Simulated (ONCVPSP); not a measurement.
Cutoff test, selenium, ONCV

ONCVPSP 4.0.1 input, shortened (lines: element, Z, core and valence counts, functional; n l f; lmax; l rc ep ncon nbas qcut; lloc lpopt rc5 dvloc0; l nproj debl; icmod fcfact rcfact), PBE, scalar-relativistic:

```
  Se 34.00    5    3        4      upf
    1    0    2.00
    2    0    2.00
    2    1    6.00
    3    0    2.00
    3    1    6.00
    3    2   10.00
    4    0    2.00
    4    1    3.00
    2
    0    1.55    0.00    4    7    4.00
    1    1.75    0.00    4    7    4.00
    2    1.00    0.00    4    9   13.60
    4    1    1.00    0.00
    0    1    0.90
    1    1    1.30
    2    2    2.00
    3    2.75    1.05
```

In the d channel the program set the typed energies aside and used -2.338, 0.250 Ha.

**Question.** For each optimised wave give the share of its norm inside rc, the residual kinetic energy above qcut (Ha) and the cutoffs (Ha) for errors of 10, 1, 0.1 and 0.01 mHa per electron.

**Answer.**

```tsv
wave	norm inside rc	residual KE	10 mHa	1 mHa	0.1 mHa	0.01 mHa
4s	0.418	8.4e-03	7.8	32.9	46.9	54.6
4p	0.361	2.5e-03	3.1	12.4	41.3	49.2
3d	0.884	4.2e-04	76.7	87.6	216.5	327.8
d projector 2	0.041	1.5e-04	67.5	82.1	95.7	233.6
```

The occupied waves need 88 Ha and 216 Ha for 1 and 0.1 mHa. Note: ghosts flagged at negative energy: s at -31.5 eV; no localised positive-energy state flagged. A true bound ghost makes a file unfit for plane-wave use. 2 of 4 tests not solved or not reliable.

Run time: the ONCVPSP run behind this took 3.6 s of wall time on one thread (processor not recorded).
